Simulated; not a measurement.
Cost and result for the atomization energy of `[CH3][Ga]([SiH3])[Cl]` (10 atoms, 9 bonds).

Cartesian coordinates in Å:
```
C 1.8579 -0.6035 0.3987
Ga 0.3235 0.5691 0.0649
Si -1.9815 0.0626 -0.4204
Cl 0.7767 2.6894 0.1450
H 2.0364 -1.2427 -0.4698
H 1.6537 -1.2571 1.2504
H 2.7539 -0.0177 0.6021
H -2.7876 1.2964 -0.6031
H -2.5662 -0.7372 0.6921
H -2.0668 -0.7593 -1.6599
```

Total charge 0; spin multiplicity 1. Correlated methods include outer-core shells of Ga, which these sets cover unevenly. Scalar relativity is left out up to krypton. The structure was optimised at the PBE0-D4/def2-TZVP level. Program: an electronic-structure code. All runs use 4 threads of an INTEL XEON PLATINUM 8581C on a shared host. Times are those of one run each, without the atoms' runs, and a repeat can differ threefold. Electronic energies, without spin–orbit coupling; frozen cores. CCSD(T)/CBS adds CCSD(T) − MP2 in def2-TZVPP to the MP2 limit, and its time is that of the two runs behind it. T1 = 0.012. With those shells the extrapolation isn't a true limit.

CCSD(T)/CBS is a level of theory with its own doubt, some kJ/mol a heavy atom from the limit and from the frozen cores, so smaller differences don't rank the functionals.

```
                             level  functions  wall time
            LDA (SPW92)/def2-TZVPP        247      1.1 s
              revPBE-D4/def2-TZVPP        247      1.6 s
   PBE-D4/def2-TZVPP (with forces)        247      1.9 s
                PBE0-D4/def2-TZVPP        247      2.9 s
r2SCAN-D4/def2-TZVPP (with forces)        247        3 s
           CAM-B3LYP-D4/def2-TZVPP        247      3.2 s
                  CCSD(T)/def2-SVP        112        4 s
                 B2PLYP/def2-TZVPP        247        4 s
             r2SCANh-D4/def2-TZVPP        247      4.1 s
                 B97M-V/def2-TZVPP        247        6 s
                    MP2/def2-QZVPP        466       18 s
                CCSD(T)/def2-TZVPP        247       75 s
                 CCSD(T)/CBS(def2)          –       93 s
```

What atomization energy does each give, and how far from CCSD(T)/CBS? (Estimate.)

The calculation gave: 
| level | atomization (kcal/mol) | difference from CCSD(T)/CBS | per bond |
| --- | --- | --- | --- |
| LDA (SPW92)/def2-TZVPP | 828.2 | 82.3 | 9.1 |
| revPBE-D4/def2-TZVPP | 729.0 | -16.9 | -1.9 |
| PBE-D4/def2-TZVPP (with forces) | 742.9 | -3.0 | -0.3 |
| PBE0-D4/def2-TZVPP | 740.4 | -5.5 | -0.6 |
| r2SCAN-D4/def2-TZVPP (with forces) | 746.8 | 0.9 | 0.1 |
| CAM-B3LYP-D4/def2-TZVPP | 742.2 | -3.7 | -0.4 |
| CCSD(T)/def2-SVP | 703.2 | -42.7 | -4.7 |
| B2PLYP/def2-TZVPP | 732.3 | -13.6 | -1.5 |
| r2SCANh-D4/def2-TZVPP | 744.4 | -1.5 | -0.2 |
| B97M-V/def2-TZVPP | 748.1 | 2.2 | 0.2 |
| MP2/def2-QZVPP | 741.6 | -4.3 | -0.5 |
| CCSD(T)/def2-TZVPP | 730.3 | -15.6 | -1.7 |
| CCSD(T)/CBS(def2) | 745.9 | 0.0 | 0.0 |

The D4 term adds +8.5 kcal/mol with B3LYP and +4.5 kcal/mol with PBE0; it sums over pairs of atoms, weighted by their polarisabilities, and B3LYP, whose exchange is more repulsive, gets the larger term. From r2SCAN to r2SCAN0 (25 % exact exchange), in def2-TZVPP and without D4, the atomization energy moves by −5.8 kcal/mol: exact exchange takes away binding that semilocal exchange gives to molecules. Leaving LDA and LC-ωPBE aside and taking each functional with its dispersion term where it has one, the values spread over 19.1 kcal/mol, from revPBE-D4 to B97M-V. LDA lies +90.5 kcal/mol from PBE without D4, its usual overbinding.

B3LYP here is the variant with VWN-RPA as its local correlation; programs differ in this.

Wall times of runs on species here (10 atoms): PBE0-D4/def2-SVP single point, 0.95 s; LC-wPBE/def2-TZVPP single point, 2.3 s; CAM-B3LYP-D4/def2-TZVPP single point, 3.2 s; B3LYP-D4/def2-TZVPP single point, 4.4 s; PBE0-D4/def2-TZVP relaxation, 15 s; PBE0-D4/def2-TZVP vibrational analysis, 1.7 min. They ran on 4 threads of Intel Xeon Platinum 8581C. The machines were shared, so the times are rough. The program was a development build.
